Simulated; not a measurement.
Total energies of MgMe(SeMe) (C2H6MgSe) from the program at PBE0-D4/def2-TZVP, gas phase (1 Eh = 27.2114 eV = 2625.5 kJ/mol). The reference geometry is relaxed at PBE0-D4/def2-SVP.

Cartesian coordinates in Å:
```
Mg -0.623 -0.182 -0.726
C -2.529 0.642 -0.503
H -2.527 1.733 -0.670
H -2.937 0.467 0.507
H -3.245 0.205 -1.221
Se 1.602 -1.151 -1.000
C 2.428 -0.510 0.671
H 2.424 0.586 0.733
H 3.471 -0.852 0.655
H 1.936 -0.938 1.554
```

```csv
state,geometry,energy (Eh)
charge 0 singlet,reference,-2681.02943
charge 1 doublet,reference,-2680.72766
free Mg atom (singlet),–,-199.96078
free C atom (triplet),–,-37.80537
free H atom (doublet),–,-0.50104
free Se atom (triplet),–,-2401.20505
```

(1) Work out the vertical ionisation energy to the doublet.

(2) What is the binding energy per atom against free atoms?

(1) E(charge 1 doublet) − E(charge 0 singlet) = -2680.72766 − (-2681.02943) = 0.30177 Eh = 8.21 eV. For comparison, −ε of the highest occupied level is 6.13 eV at this level, 2.08 eV less.

(2) Atoms: 1 × (-199.96078) + 2 × (-37.80537) + 6 × (-0.50104) + 1 × (-2401.20505) = -2679.78281 Eh. Binding: -2679.78281 − (-2681.02943) = 1.24662 Eh = 33.92 eV, or 3.39 eV for each of 10 atoms (no zero-point energy, no counterpoise term).

Timing: of two timed runs behind this (PBE0-D4/def2-TZVP single point; inputs of 10 atoms), the shorter took 2.2 s of wall time and the longer 9 s, on 4 threads of Arm Neoverse V2. Launch command: `dft run in.yaml --threads 4 --pin off --events-out ev --progress --plain --max-ram 3916MiB`. The hosts were shared, so the times are rough. The program was a development build.
